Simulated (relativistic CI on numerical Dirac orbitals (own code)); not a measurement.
**What each ingredient does to the levels of Rn⁷⁹⁺**

Base calculation: Dirac-Coulomb-Breit CI, KLI orbitals optimised for each configuration, QED by a radiative potential, unscaled Slater integrals.

Configurations in the expansion (outside the closed core 1s2): 2s²2p³, 2s2p⁴, 2p⁵, 2s²2p²3s, 2p⁴3s, 2s²2p²3p, 2p⁴3p, 2s²2p²3d, 2p⁴3d, 2s2p³3s, 2s2p³3p, 2s2p³3d, 2s²2p²4s, 2s²2p²4p, 2s²2p²4d, 2s²2p²4f. Levels of other configurations are missing.

The lowest level and the first level of each name with at least 55 % of one term (blank where a level has no safe partner in the second run):

| Level | Base (eV) | Shift (eV) |
| --- | --- | --- |
| 2s²2p³ ²P°3/2 | 0.0 | 0.0 |
| 2s²2p³ ⁴S°3/2 | 2835.1 | -1.5 |
| 2s²2p³ ²D°5/2 | 2857.6 | -1.5 |
| 2s²2p³ ²P°1/2 | 2926.6 | +0.3 |
| 2s2p⁴ ⁴P5/2 | 3281.0 | -1.5 |
| 2s2p⁴ ²S1/2 | 3414.1 | -1.3 |
| 2s2p⁴ ⁴P3/2 | 6152.9 | -1.9 |
| 2s2p⁴ ²D5/2 | 6196.7 | -1.6 |
| 2s2p⁴ ²P1/2 | 6284.5 | -1.3 |
| 2s2p⁴ ²D3/2 | 6290.1 | -1.3 |
| 2p⁵ ²P°3/2 | 6782.9 | -7.9 |
| 2p⁵ ²P°1/2 | 9656.9 | -3.1 |
| 2s²2p²3s ⁴P3/2 | 14718.8 | +0.2 |
| 2s²2p²3s ²P1/2 | 14731.5 | -0.3 |
| 2s²2p²3s ²D5/2 | 14738.1 | -0.3 |
| 2s²2p²3s ²D3/2 | 14747.1 | +0.1 |
| 2s²2p²3p ²F°7/2 | 15709.4 | -0.9 |
| 2s²2p²3p ²D°5/2 | 15746.0 | -0.9 |
| 2s²2p²3d ⁴D1/2 | 15826.5 | -1.4 |
| 2s²2p²3d ²G7/2 | 15834.9 | -1.4 |
| 2s²2p²3d ²G9/2 | 16033.7 | -1.6 |
| 2s²2p²3d ²F7/2 | 16064.2 | -0.6 |

At this charge energies of transitions that change n are usually good to better than 1 %, and those within a shell (Δn = 0) to a few per cent.

(1) One thing was changed in a second run, which moved the levels as shown. Which?
A. configuration mixing switched off
B. only the first 3 configurations
C. QED terms removed
D. Breit term removed

## Answers

(1) A. Configuration mixing switched off. Without mixing, levels that were pushed by configurations of the same parity and J return to their single-configuration places.

LS names give the leading component of a level, which can be under half, so a name can repeat, a term be missing and a line seem to break the LS rules.

Cost: of two timed runs behind this, the shorter took 1 s of wall time and the longer 1.1 s, on one thread (processor not recorded).
